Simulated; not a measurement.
A nudged elastic band was laid between two geometries of C2H8Sn + ClH (13 atoms, charge 0, multiplicity 1).

The calculation used RKS B3LYP-D4/def2-mTZVP.

```
movable images  : 5
climbing image  : yes
spring          : 5.0 eV/Å²
optimiser       : quadratic models (default)
start path      : through a guess of the saddle point
force threshold : 0.05 eV/Å
iteration limit : 60
end points      : relaxed
```

Initial state:

```xyz
13
Properties=species:S:1:pos:R:3
Sn -1.195 1.132 0.711
C -0.180 0.078 -0.903
C 0.056 -1.403 -0.611
H -2.899 0.948 0.547
H -0.830 2.810 0.689
H -0.722 0.457 2.219
H 2.601 -0.304 0.680
Cl 2.839 0.879 1.158
H 0.761 0.598 -1.084
H -0.782 0.198 -1.805
H 0.599 -1.891 -1.426
H 0.633 -1.555 0.306
H -0.882 -1.947 -0.481
```

Final state:

```xyz
13
Properties=species:S:1:pos:R:3
Sn -1.011 1.503 1.777
C 0.662 -0.173 -1.393
C 0.388 -1.591 -0.900
H -1.957 0.285 1.045
H -0.529 2.731 0.693
H -1.708 2.121 3.209
H 1.291 0.375 -0.689
Cl 0.991 0.421 2.459
H 1.178 -0.179 -2.357
H -0.265 0.391 -1.529
H -0.233 -2.145 -1.608
H 1.318 -2.148 -0.769
H -0.126 -1.590 0.063
```

(1) What changes between the two ends?

(2) What energy profile does the band end with?

(3) What is the geometry of the highest image?

## Answers

(1) Bonds broken: Sn1–C2, H7–Cl8. Bonds formed: Sn1–Cl8, C2–H7. C2H8Sn + ClH becomes C2H6 + ClH3Sn.

(2) It converged. The highest image is number 2 of 0 to 6, 1.18 eV above the first end and 2.60 eV above the last; the last end lies 1.42 eV below the first. Neighbouring images differ by up to 1.7 eV, so the band resolves the path poorly. A vibrational analysis at the climbing image gives one clearly imaginary mode, 985i cm⁻¹: a first-order saddle point. The orbitals stay closed-shell, which can raise the energy where a bond breaks towards radicals; this wasn't checked here.

```tsv
image	path coordinate (Å)	energy (eV)	Sn1–C2 (Å)	H7–Cl8 (Å)	Sn1–Cl8 (Å)
0	0.00	0.00	2.18	1.30	4.07
1	1.43	0.07	2.19	1.30	3.77
2	2.85	1.18	2.41	1.72	3.05
3	4.22	-0.48	3.11	2.22	2.48
4	5.59	-1.33	3.85	2.65	2.38
5	6.96	-1.40	4.12	3.04	2.37
6	8.34	-1.42	3.96	3.16	2.38
```

(3) 
```xyz
13
Properties=species:S:1:pos:R:3:forces:R:3
Sn -0.839 1.166 0.953 -0.01 -0.01 0.00
C 0.272 -0.020 -0.830 -0.02 0.02 -0.01
C 0.093 -1.513 -0.577 0.01 0.00 -0.01
H -2.371 0.844 0.215 0.01 0.00 0.00
H -0.506 2.829 0.909 0.00 0.00 0.00
H -0.695 0.257 2.377 0.00 0.00 0.00
H 1.021 0.534 0.110 0.01 0.00 0.00
Cl 2.195 1.027 1.259 0.00 0.00 0.00
H 1.182 0.175 -1.410 0.01 0.00 0.01
H -0.509 0.405 -1.466 0.00 -0.01 0.01
H 0.171 -2.079 -1.507 0.00 0.00 0.00
H 0.864 -1.877 0.103 0.00 0.00 0.00
H -0.878 -1.748 -0.137 0.00 0.00 -0.01
```

Run time: 6.4 min on 4 threads of Arm Neoverse N1, with other jobs on the host, peak memory 0.36 GiB.
